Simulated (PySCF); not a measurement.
H₅BGeO₂ (SMILES O[B](O)[GeH3]), singlet, geometry from GFN2-xTB; PBE/6-31G, SS(V)PE(methanol) (PySCF).

Input for PySCF:
```python
from pyscf import gto, scf, dft, solvent

mol = gto.Mole()
mol.atom = '''
    B    -1.002619    0.119686    0.349436
    Ge    0.927690   -0.107260   -0.321720
    H     1.225526   -1.388196   -1.044138
    H     1.408280    0.913814   -1.313130
    H     1.999101   -0.098982    0.731435
    O    -1.384337   -0.258530    1.581808
    H    -0.715578   -0.635477    2.151267
    O    -1.972988    0.647808   -0.416768
    H    -1.731721    0.928493   -1.297902
'''
mol.basis = '6-31g'
mol.charge = 0
mol.spin = 0
mol.verbose = 4
mol.build()

mf = dft.RKS(mol)
mf.xc = 'pbe'
mf = mf.PCM()
mf.with_solvent.method = 'SS(V)PE'
mf.with_solvent.eps = 32.613
mf.kernel()
```

Question: What does PySCF print? Leave out banner, timings and long lists.

Answer: 
```
PySCF version 2.14.0

[INPUT] verbose = 4
[INPUT] num. atoms = 9
[INPUT] num. electrons = 58
[INPUT] charge = 0
[INPUT] spin (= nelec alpha-beta = 2S) = 0
[INPUT] symmetry False subgroup None
[INPUT] Mole.unit = angstrom
[INPUT] Symbol           X                Y                Z      unit          X                Y                Z       unit  Magmom
[INPUT]  1 B     -1.002619000000   0.119686000000   0.349436000000 AA   -1.894675317285   0.226173760945   0.660338338064 Bohr   0.0
[INPUT]  2 Ge     0.927690000000  -0.107260000000  -0.321720000000 AA    1.753080028498  -0.202692024121  -0.607962688795 Bohr   0.0
[INPUT]  3 H      1.225526000000  -1.388196000000  -1.044138000000 AA    2.315908498534  -2.623310247217  -1.973134856251 Bohr   0.0
[INPUT]  4 H      1.408280000000   0.913814000000  -1.313130000000 AA    2.661263506702   1.726858188793  -2.481456065950 Bohr   0.0
[INPUT]  5 H      1.999101000000  -0.098982000000   0.731435000000 AA    3.777753385344  -0.187048871262   1.382211827921 Bohr   0.0
[INPUT]  6 O     -1.384337000000  -0.258530000000   1.581808000000 AA   -2.616017794102  -0.488550894984   2.989183901646 Bohr   0.0
[INPUT]  7 H     -0.715578000000  -0.635477000000   2.151267000000 AA   -1.352246440764  -1.200877488460   4.065305450815 Bohr   0.0
[INPUT]  8 O     -1.972988000000   0.647808000000  -0.416768000000 AA   -3.728406967053   1.224179701302  -0.787577377483 Bohr   0.0
[INPUT]  9 H     -1.731721000000   0.928493000000  -1.297902000000 AA   -3.272478414158   1.754597478576  -2.452679316525 Bohr   0.0

nuclear repulsion = 248.145339650873
number of shells = 36
number of NR pGTOs = 176
number of NR cGTOs = 64
basis = 6-31g
ecp = {}

******** <class 'pyscf.solvent._attach_solvent.PCMRKS'> ********
method = PCMRKS
initial guess = minao
damping factor = 0
level_shift factor = 0
DIIS = <class 'pyscf.scf.diis.CDIIS'>
diis_start_cycle = 1
diis_space = 8
diis_damp = 0
SCF conv_tol = 1e-09
SCF conv_tol_grad = None
SCF max_cycles = 50
direct_scf = True
direct_scf_tol = 1e-13
XC library pyscf.dft.libxc version 7.1.2
    S. Lehtola, C. Steigemann, M. J. T. Oliveira, and M. A. L. Marques,  SoftwareX 7, 1–5 (2018)
XC functionals = pbe
    J. P. Perdew, K. Burke, and M. Ernzerhof,  Phys. Rev. Lett. 77, 3865 (1996)
    J. P. Perdew, K. Burke, and M. Ernzerhof,  Phys. Rev. Lett. 78, 1396 (1997)
    J. P. Perdew, K. Burke, and M. Ernzerhof,  Phys. Rev. Lett. 77, 3865 (1996)
    J. P. Perdew, K. Burke, and M. Ernzerhof,  Phys. Rev. Lett. 78, 1396 (1997)
radial grids:
    Treutler-Ahlrichs [JCP 102, 346 (1995); DOI:10.1063/1.469408] (M4) radial grids

becke partition: Becke, JCP 88, 2547 (1988); DOI:10.1063/1.454033
pruning grids: <function nwchem_prune>
grids dens level: 3
symmetrized grids: False
atomic radii adjust function: <function treutler_atomic_radii_adjust>
small_rho_cutoff = 0
******** <class 'pyscf.solvent.pcm.PCM'> (In testing) ********

WARN: PCM is an experimental feature. It is still in testing.
Features and APIs may be changed in the future.

lebedev_order = 29 (302 grids per sphere)
eps = 32.613
frozen = False
Set gradient conv threshold to 3.16228e-05
Initial guess from minao.
tot grids = 111896
PCM E_diel = -0.000601724980814966
Solvent Energy = -0.000601724980814966
init E= -2254.21766691365
  HOMO = -0.314345389158678  LUMO = -0.0786309392151985  gap/eV = 6.41412
PCM E_diel = -0.0283387239800563
Solvent Energy = -0.0283387239800563
cycle= 1 E= -2254.27698479125  delta_E= -0.0593  |g|= 0.955  |ddm|= 2.82
  HOMO = -0.0914006986922242  LUMO = 0.0285117626825424  gap/eV = 3.26298
PCM E_diel = -0.0142528618287668
Solvent Energy = -0.0142528618287668
cycle= 2 E= -2253.75010006933  delta_E= 0.527  |g|= 1.87  |ddm|=  2.1
  HOMO = -0.232697402914573  LUMO = -0.0117771019440314  gap/eV = 6.01155
PCM E_diel = -0.0168234529462365
Solvent Energy = -0.0168234529462365
cycle= 3 E= -2254.44775141807  delta_E= -0.698  |g|= 0.0911  |ddm|= 1.55
  HOMO = -0.248031202892127  LUMO = -0.0270536644491193  gap/eV = 6.01311
PCM E_diel = -0.0163386995519143
Solvent Energy = -0.0163386995519143
cycle= 4 E= -2254.45003315446  delta_E= -0.00228  |g|= 0.0396  |ddm|= 0.175
  HOMO = -0.242497756875758  LUMO = -0.0217322102593496  gap/eV = 6.00734
PCM E_diel = -0.0161997159550361
Solvent Energy = -0.0161997159550361
cycle= 5 E= -2254.45053121173  delta_E= -0.000498  |g|= 0.00619  |ddm|= 0.0608
  HOMO = -0.242221348485156  LUMO = -0.0215875737734108  gap/eV = 6.00375
PCM E_diel = -0.0162167204400182
Solvent Energy = -0.0162167204400182
cycle= 6 E= -2254.45054174954  delta_E= -1.05e-05  |g|= 0.00109  |ddm|= 0.01
  HOMO = -0.242294406599704  LUMO = -0.0216346558584553  gap/eV = 6.00446
PCM E_diel = -0.0162207240913696
Solvent Energy = -0.0162207240913696
cycle= 7 E= -2254.4505418736  delta_E= -1.24e-07  |g|= 0.000858  |ddm|= 0.00144
  HOMO = -0.242303646294209  LUMO = -0.0216434492101532  gap/eV = 6.00447
PCM E_diel = -0.0162229893472998
Solvent Energy = -0.0162229893472998
cycle= 8 E= -2254.45054201122  delta_E= -1.38e-07  |g|= 0.000143  |ddm|= 0.000645
  HOMO = -0.242300762070917  LUMO = -0.0216440837194058  gap/eV = 6.00437
PCM E_diel = -0.0162246775374521
Solvent Energy = -0.0162246775374521
cycle= 9 E= -2254.45054201675  delta_E= -5.53e-09  |g|= 3.33e-05  |ddm|= 0.000213
  HOMO = -0.242302353350583  LUMO = -0.0216442772086447  gap/eV = 6.00441
PCM E_diel = -0.0162245990566014
Solvent Energy = -0.0162245990566014
cycle= 10 E= -2254.45054201695  delta_E= -2.02e-10  |g|= 1.1e-05  |ddm|= 4.91e-05
  HOMO = -0.242303131496471  LUMO = -0.0216451944670499  gap/eV = 6.00441
PCM E_diel = -0.0162245802489811
Solvent Energy = -0.0162245802489811
Extra cycle  E= -2254.45054201695  delta_E= -3.64e-12  |g|= 1.28e-05  |ddm|= 2.86e-05
converged SCF energy = -2254.45054201695
```
